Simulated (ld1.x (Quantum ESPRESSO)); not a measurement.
## Reading a pseudo-wave (berkelium (Bk))

Columns: radius, all-electron u(r) and pseudo u(r) of the 7s shell (level -3.97 eV) of berkelium in the configuration [Rn] 5f9 6d0 7s2 7p0; PBEsol, scalar-relativistic, TM scheme, ld1.x (Quantum ESPRESSO) 7.5.

| r (bohr) | all-electron | pseudo |
| --- | --- | --- |
| 0.210 | -0.1098 | 0.0110 |
| 0.420 | 0.1369 | 0.0233 |
| 0.630 | 0.0641 | 0.0384 |
| 0.840 | -0.1681 | 0.0579 |
| 1.050 | -0.2593 | 0.0840 |
| 1.260 | -0.2086 | 0.1185 |
| 1.470 | -0.0839 | 0.1634 |
| 1.680 | 0.0618 | 0.2189 |
| 1.890 | 0.1994 | 0.2834 |
| 2.100 | 0.3156 | 0.3525 |
| 2.310 | 0.4071 | 0.4195 |
| 2.520 | 0.4747 | 0.4775 |
| 2.730 | 0.5212 | 0.5215 |
| 2.940 | 0.5503 | 0.5503 |
| 3.150 | 0.5651 | 0.5651 |
| 3.360 | 0.5686 | 0.5686 |
| 3.570 | 0.5630 | 0.5630 |
| 3.780 | 0.5504 | 0.5504 |
| 3.990 | 0.5324 | 0.5324 |
| 4.200 | 0.5104 | 0.5104 |
| 4.410 | 0.4855 | 0.4855 |
| 4.620 | 0.4587 | 0.4587 |
| 4.830 | 0.4309 | 0.4309 |
| 5.040 | 0.4026 | 0.4026 |
| 5.250 | 0.3744 | 0.3744 |
| 5.460 | 0.3468 | 0.3468 |

Problem. How many radial nodes do the two functions have?

Solution. The all-electron 7s function has n − l − 1 = 6 (the table is too coarse to show those close to the nucleus); the pseudo-wave has 0, since the states of the same l below it are removed with the core.

Problem. At about which radius was the pseudo-wave matched?

Solution. 3.15 bohr. The columns agree to 0.0005 from 2.73 bohr on; several derivatives are matched, so the curves merge somewhat inside the radius.

Problem. Is the pseudo-wave norm-conserving?

Solution. Yes: the TM scheme keeps the norm inside the radius equal to the all-electron one, which fixes the energy derivative of the logarithmic derivative at the level.

The calculation behind this needed 2.2 s on one thread (processor not recorded).
